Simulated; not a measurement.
Molecular dynamics of C4H12FGa

input.yaml

```yaml
crystal:
  periodic: [false, false, false]
  atoms:
    - { symbol: Ga, position_ang: [0.089185, 0.179626, 0.226635] }
    - { symbol: C, position_ang: [0.246062, 0.246492, 2.257227] }
    - { symbol: H, position_ang: [-0.357828, -0.550558, 2.767735] }
    - { symbol: H, position_ang: [1.297719, 0.066637, 2.568849] }
    - { symbol: C, position_ang: [-0.24437, 1.602768, 2.796339] }
    - { symbol: H, position_ang: [-0.178009, 1.673505, 3.903386] }
    - { symbol: H, position_ang: [0.360291, 2.440094, 2.387761] }
    - { symbol: H, position_ang: [-1.299902, 1.801507, 2.515973] }
    - { symbol: C, position_ang: [1.710756, 0.258839, -0.925271] }
    - { symbol: H, position_ang: [1.558924, -0.515819, -1.708142] }
    - { symbol: H, position_ang: [1.639094, 1.219856, -1.48038] }
    - { symbol: C, position_ang: [3.085347, 0.107493, -0.238434] }
    - { symbol: H, position_ang: [3.661863, -0.748055, -0.646196] }
    - { symbol: H, position_ang: [3.71888, 1.00793, -0.375368] }
    - { symbol: H, position_ang: [3.017973, -0.058088, 0.858079] }
    - { symbol: H, position_ang: [-1.367701, 0.440627, -0.354787] }
    - { symbol: F, position_ang: [-0.128972, -2.105097, 0.698242] }
    - { symbol: H, position_ang: [-0.148314, -1.703659, 1.56475] }
basis:
  gaussian: { orbitals: def2-SVP }
hamiltonian:
  xc: pbe
md:
  timestep: 0.5
  n_steps: 200
  ensemble: nve
  temperature: 100.0
  initial_velocities: maxwell_boltzmann
  seed: 4400
```

Launched with:

```bash
$ dft run input.yaml --threads 4 --pin off --max-ram 5120MiB --backend cpu --events-out ev --progress --plain --runs-dir out
```

It starts at the highest image of a converged band. Of that band: A structure lower than the last end lies on the path between it and the top, so the climb from that side starts below the end, which may itself be a saddle point or a shallow side well. A vibrational analysis at the climbing image gives one clearly imaginary mode, 228i cm⁻¹: a first-order saddle point.

Output, in part (one step line in 4, the closing report, with atoms numbered from 0):

```
md step     0: t =     0.00 fs  T =   100.0 K  F+E_penalty+E_count = -59409.57443441 eV  E_kin = 0.206816 eV  conserved = -59409.36761841 eV  (29 SCF iters)
md step     4: t =     2.00 fs  T =    73.4 K  F+E_penalty+E_count = -59409.51867422 eV  E_kin = 0.151897 eV  conserved = -59409.36677720 eV  (31 SCF iters)
md step     8: t =     4.00 fs  T =    58.6 K  F+E_penalty+E_count = -59409.48809027 eV  E_kin = 0.121192 eV  conserved = -59409.36689853 eV  (31 SCF iters)
md step    12: t =     6.00 fs  T =    54.3 K  F+E_penalty+E_count = -59409.47947927 eV  E_kin = 0.112323 eV  conserved = -59409.36715633 eV  (31 SCF iters)
md step    16: t =     8.00 fs  T =    41.8 K  F+E_penalty+E_count = -59409.45302189 eV  E_kin = 0.086461 eV  conserved = -59409.36656060 eV  (31 SCF iters)
md step    20: t =    10.00 fs  T =    65.0 K  F+E_penalty+E_count = -59409.50164899 eV  E_kin = 0.134426 eV  conserved = -59409.36722320 eV  (31 SCF iters)
md step    24: t =    12.00 fs  T =    71.5 K  F+E_penalty+E_count = -59409.51516027 eV  E_kin = 0.147974 eV  conserved = -59409.36718648 eV  (31 SCF iters)
md step    28: t =    14.00 fs  T =    57.6 K  F+E_penalty+E_count = -59409.48598621 eV  E_kin = 0.119195 eV  conserved = -59409.36679106 eV  (30 SCF iters)
md step    32: t =    16.00 fs  T =    59.6 K  F+E_penalty+E_count = -59409.49040612 eV  E_kin = 0.123286 eV  conserved = -59409.36712030 eV  (30 SCF iters)
md step    36: t =    18.00 fs  T =    50.4 K  F+E_penalty+E_count = -59409.47132547 eV  E_kin = 0.104278 eV  conserved = -59409.36704759 eV  (31 SCF iters)
md step    40: t =    20.00 fs  T =    41.4 K  F+E_penalty+E_count = -59409.45218699 eV  E_kin = 0.085576 eV  conserved = -59409.36661053 eV  (31 SCF iters)
md step    44: t =    22.00 fs  T =    64.9 K  F+E_penalty+E_count = -59409.50163973 eV  E_kin = 0.134324 eV  conserved = -59409.36731573 eV  (30 SCF iters)
md step    48: t =    24.00 fs  T =    64.3 K  F+E_penalty+E_count = -59409.50004858 eV  E_kin = 0.133058 eV  conserved = -59409.36699043 eV  (31 SCF iters)
md step    52: t =    26.00 fs  T =    61.7 K  F+E_penalty+E_count = -59409.49453696 eV  E_kin = 0.127708 eV  conserved = -59409.36682918 eV  (31 SCF iters)
md step    56: t =    28.00 fs  T =    69.1 K  F+E_penalty+E_count = -59409.51023961 eV  E_kin = 0.142820 eV  conserved = -59409.36741946 eV  (31 SCF iters)
md step    60: t =    30.00 fs  T =    43.9 K  F+E_penalty+E_count = -59409.45740754 eV  E_kin = 0.090795 eV  conserved = -59409.36661227 eV  (31 SCF iters)
md step    64: t =    32.00 fs  T =    50.6 K  F+E_penalty+E_count = -59409.47169823 eV  E_kin = 0.104729 eV  conserved = -59409.36696954 eV  (30 SCF iters)
md step    68: t =    34.00 fs  T =    64.3 K  F+E_penalty+E_count = -59409.50032007 eV  E_kin = 0.133075 eV  conserved = -59409.36724461 eV  (31 SCF iters)
md step    72: t =    36.00 fs  T =    57.2 K  F+E_penalty+E_count = -59409.48504041 eV  E_kin = 0.118292 eV  conserved = -59409.36674800 eV  (31 SCF iters)
md step    76: t =    38.00 fs  T =    66.5 K  F+E_penalty+E_count = -59409.50482207 eV  E_kin = 0.137586 eV  conserved = -59409.36723571 eV  (31 SCF iters)
md step    80: t =    40.00 fs  T =    56.3 K  F+E_penalty+E_count = -59409.48345680 eV  E_kin = 0.116444 eV  conserved = -59409.36701250 eV  (31 SCF iters)
md step    84: t =    42.00 fs  T =    45.4 K  F+E_penalty+E_count = -59409.46068154 eV  E_kin = 0.093969 eV  conserved = -59409.36671299 eV  (31 SCF iters)
md step    88: t =    44.00 fs  T =    59.9 K  F+E_penalty+E_count = -59409.49105039 eV  E_kin = 0.123910 eV  conserved = -59409.36714085 eV  (31 SCF iters)
md step    92: t =    46.00 fs  T =    65.3 K  F+E_penalty+E_count = -59409.50200190 eV  E_kin = 0.135040 eV  conserved = -59409.36696173 eV  (31 SCF iters)
md step    96: t =    48.00 fs  T =    71.7 K  F+E_penalty+E_count = -59409.51523764 eV  E_kin = 0.148330 eV  conserved = -59409.36690806 eV  (31 SCF iters)
md step   100: t =    50.00 fs  T =    84.9 K  F+E_penalty+E_count = -59409.54287201 eV  E_kin = 0.175646 eV  conserved = -59409.36722642 eV  (30 SCF iters)
md step   104: t =    52.00 fs  T =    78.0 K  F+E_penalty+E_count = -59409.52826672 eV  E_kin = 0.161338 eV  conserved = -59409.36692867 eV  (31 SCF iters)
md step   108: t =    54.00 fs  T =    76.3 K  F+E_penalty+E_count = -59409.52475380 eV  E_kin = 0.157877 eV  conserved = -59409.36687680 eV  (29 SCF iters)
md step   112: t =    56.00 fs  T =    84.0 K  F+E_penalty+E_count = -59409.54092067 eV  E_kin = 0.173719 eV  conserved = -59409.36720167 eV  (30 SCF iters)
md step   116: t =    58.00 fs  T =    77.6 K  F+E_penalty+E_count = -59409.52714950 eV  E_kin = 0.160433 eV  conserved = -59409.36671685 eV  (30 SCF iters)
md step   120: t =    60.00 fs  T =    93.8 K  F+E_penalty+E_count = -59409.56105121 eV  E_kin = 0.193917 eV  conserved = -59409.36713441 eV  (30 SCF iters)
md step   124: t =    62.00 fs  T =    99.2 K  F+E_penalty+E_count = -59409.57225431 eV  E_kin = 0.205080 eV  conserved = -59409.36717390 eV  (30 SCF iters)
md step   128: t =    64.00 fs  T =    88.7 K  F+E_penalty+E_count = -59409.55030248 eV  E_kin = 0.183546 eV  conserved = -59409.36675624 eV  (31 SCF iters)
md step   132: t =    66.00 fs  T =    94.8 K  F+E_penalty+E_count = -59409.56316315 eV  E_kin = 0.195993 eV  conserved = -59409.36717047 eV  (31 SCF iters)
md step   136: t =    68.00 fs  T =    91.0 K  F+E_penalty+E_count = -59409.55504155 eV  E_kin = 0.188257 eV  conserved = -59409.36678481 eV  (29 SCF iters)
md step   140: t =    70.00 fs  T =   102.6 K  F+E_penalty+E_count = -59409.57912167 eV  E_kin = 0.212099 eV  conserved = -59409.36702294 eV  (30 SCF iters)
md step   144: t =    72.00 fs  T =   113.4 K  F+E_penalty+E_count = -59409.60165433 eV  E_kin = 0.234495 eV  conserved = -59409.36715919 eV  (29 SCF iters)
md step   148: t =    74.00 fs  T =   107.5 K  F+E_penalty+E_count = -59409.58928007 eV  E_kin = 0.222298 eV  conserved = -59409.36698175 eV  (31 SCF iters)
md step   152: t =    76.00 fs  T =   100.0 K  F+E_penalty+E_count = -59409.57390375 eV  E_kin = 0.206886 eV  conserved = -59409.36701784 eV  (32 SCF iters)
md step   156: t =    78.00 fs  T =    90.7 K  F+E_penalty+E_count = -59409.55463807 eV  E_kin = 0.187634 eV  conserved = -59409.36700444 eV  (32 SCF iters)
md step   160: t =    80.00 fs  T =    82.2 K  F+E_penalty+E_count = -59409.53678303 eV  E_kin = 0.169920 eV  conserved = -59409.36686255 eV  (30 SCF iters)
md step   164: t =    82.00 fs  T =    86.6 K  F+E_penalty+E_count = -59409.54617183 eV  E_kin = 0.179185 eV  conserved = -59409.36698693 eV  (30 SCF iters)
md step   168: t =    84.00 fs  T =    91.6 K  F+E_penalty+E_count = -59409.55650912 eV  E_kin = 0.189364 eV  conserved = -59409.36714558 eV  (31 SCF iters)
md step   172: t =    86.00 fs  T =    86.1 K  F+E_penalty+E_count = -59409.54482692 eV  E_kin = 0.177990 eV  conserved = -59409.36683705 eV  (31 SCF iters)
md step   176: t =    88.00 fs  T =    88.1 K  F+E_penalty+E_count = -59409.54958328 eV  E_kin = 0.182291 eV  conserved = -59409.36729250 eV  (30 SCF iters)
md step   180: t =    90.00 fs  T =    67.4 K  F+E_penalty+E_count = -59409.50615075 eV  E_kin = 0.139309 eV  conserved = -59409.36684183 eV  (31 SCF iters)
md step   184: t =    92.00 fs  T =    57.6 K  F+E_penalty+E_count = -59409.48597328 eV  E_kin = 0.119103 eV  conserved = -59409.36687008 eV  (31 SCF iters)
md step   188: t =    94.00 fs  T =    61.1 K  F+E_penalty+E_count = -59409.49342067 eV  E_kin = 0.126355 eV  conserved = -59409.36706595 eV  (31 SCF iters)
md step   192: t =    96.00 fs  T =    62.5 K  F+E_penalty+E_count = -59409.49605613 eV  E_kin = 0.129214 eV  conserved = -59409.36684164 eV  (31 SCF iters)
md step   196: t =    98.00 fs  T =    75.4 K  F+E_penalty+E_count = -59409.52321562 eV  E_kin = 0.156043 eV  conserved = -59409.36717297 eV  (32 SCF iters)
md step   200: t =   100.00 fs  T =    71.8 K  F+E_penalty+E_count = -59409.51566468 eV  E_kin = 0.148592 eV  conserved = -59409.36707306 eV  (29 SCF iters)
Total energy: -59409.51570794 eV, -2183.2594330508 hartree
Atom 0 at     0.044573     0.241541     0.194449 Å, force     0.120786    -0.507365     0.120959 eV/Å
Atom 1 at     0.247261     0.290435     2.224380 Å, force    -0.230880    -0.243266    -0.201732 eV/Å
Atom 2 at    -0.407595    -0.525961     2.646537 Å, force     0.055006     0.199349     0.050654 eV/Å
Atom 3 at     1.284469     0.005735     2.494196 Å, force     0.107808     0.081905     0.030954 eV/Å
Atom 4 at    -0.154827     1.625953     2.863845 Å, force    -0.471992     0.266997    -0.830068 eV/Å
Atom 5 at     0.079555     1.695432     3.930345 Å, force    -0.049325    -0.031219     0.548673 eV/Å
Atom 6 at     0.361836     2.480199     2.375660 Å, force     0.174020    -0.038584     0.029083 eV/Å
Atom 7 at    -1.242666     1.850256     2.694791 Å, force     0.340534    -0.197164     0.266364 eV/Å
Atom 8 at     1.669610     0.071151    -0.932032 Å, force     0.028752     0.183448     0.282367 eV/Å
Atom 9 at     1.556162    -0.757233    -1.655309 Å, force     0.011981    -0.258765     0.048929 eV/Å
Atom 10 at     1.669932     0.961918    -1.581292 Å, force     0.075204     0.380327    -0.142350 eV/Å
Atom 11 at     2.961030     0.003044    -0.096628 Å, force    -0.110633     0.077664    -0.270445 eV/Å
Atom 12 at     3.812566     0.463180    -0.629544 Å, force     0.273649    -0.175837    -0.125547 eV/Å
Atom 13 at     2.865332     0.582080     0.835801 Å, force    -0.004018     0.143449     0.270492 eV/Å
Atom 14 at     3.233888    -1.027788     0.206341 Å, force    -0.008590    -0.028579    -0.085627 eV/Å
Atom 15 at    -1.388335     0.494057    -0.409164 Å, force    -0.205511     0.057425    -0.024775 eV/Å
Atom 16 at     0.083622    -2.154610     0.683005 Å, force    -0.138590     0.331889     0.731010 eV/Å
Atom 17 at     0.047137    -1.816167     1.584611 Å, force     0.031799    -0.241675    -0.698941 eV/Å
Dipole moment:     0.096534     0.003968     0.328706 e Å
```

The run went to its last step. The conserved energy stayed within 0.064 meV per atom of its start (net change 0.03 meV per atom), so the integration is sound. A run of 0.1 ps of so small a system gives no equilibrium averages. The orbitals stay closed-shell, which can raise the energy where a bond breaks towards radicals; this wasn't checked here.

Between its relaxed ends the band would form Ga1–F17, C2–H18 and break Ga1–C2, F17–H18. These pairs go: Ga1–F17 2.34 → 2.45 Å, C2–H18 2.11 → 2.21 Å, Ga1–C2 2.04 → 2.04 Å, F17–H18 0.96 → 0.96 Å. In the last frame they stand as before the step (other bonds may differ from the relaxed reactants and products). It ends as C4H11Ga + FH. Pairs count as bonded within 1.25 times the sum of covalent radii (0.12 Å more for H–H).

Last frame:

```xyz
18
Properties=species:S:1:pos:R:3
Ga 0.045 0.241 0.194
C 0.247 0.290 2.224
H -0.408 -0.526 2.647
H 1.284 0.006 2.494
C -0.155 1.626 2.864
H 0.080 1.695 3.930
H 0.362 2.480 2.376
H -1.243 1.850 2.695
C 1.670 0.071 -0.932
H 1.556 -0.757 -1.655
H 1.670 0.962 -1.581
C 2.961 0.003 -0.097
H 3.813 0.463 -0.629
H 2.865 0.582 0.836
H 3.234 -1.028 0.206
H -1.388 0.494 -0.409
F 0.084 -2.155 0.683
H 0.047 -1.816 1.585
```

Run time: 13 min on 4 threads of Arm Neoverse N1, with other jobs on the host, peak memory 0.26 GiB.
